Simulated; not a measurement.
All-electron atom: Al6+ in [He] 2s2 2p3.

Calculated with a radial shooting solver on a logarithmic mesh with Libxc functionals: Dirac Kohn-Sham, SOGGA, spin-unpolarised, spherical densities, point nucleus; open shells fill j = l - 1/2 first.

Energy parts (hartree):
| part | energy |
|---|---|
| total | -222.79456 |
| kinetic | 223.52685 |
| electron-nucleus | -493.29304 |
| Hartree | 60.52224 |
| exchange-correlation | -13.55062 |

Orbitals (lengths in bohr, moments of r in powers of bohr; r(max) is where P^2 peaks):
orbital  occ.  eigenvalue (hartree)   r(max)   <1/r>      <r^4>  small-component weight
1s1/2       2             -62.05530  0.07842   12.63  0.0009724                2.11e-03
2s1/2       2              -9.19951   0.4714   2.584     0.2525                3.51e-04
2p1/2       2              -7.95433   0.3923   2.506     0.2138                3.34e-04
2p3/2       1              -7.93263   0.3935   2.496     0.2159                3.33e-04
3s1/2       0              -3.08936    1.396  0.9489      9.928                1.06e-04
3p1/2       0              -2.75412    1.407  0.9052      11.17                9.82e-05
3p3/2       0              -2.74985    1.409  0.9030      11.24                9.80e-05

The highest occupied level is 2p3/2 at -215.86 eV. The density falls to 0.001 e/bohr^3 at r = 1.62 bohr.

Run on one thread of a shared host, so times are rough (Intel(R) Xeon(R) Platinum 8375C CPU @ 2.90GHz): 0.06 s of CPU time, 0.06 s wall, 13 iterations on 2476 mesh points.
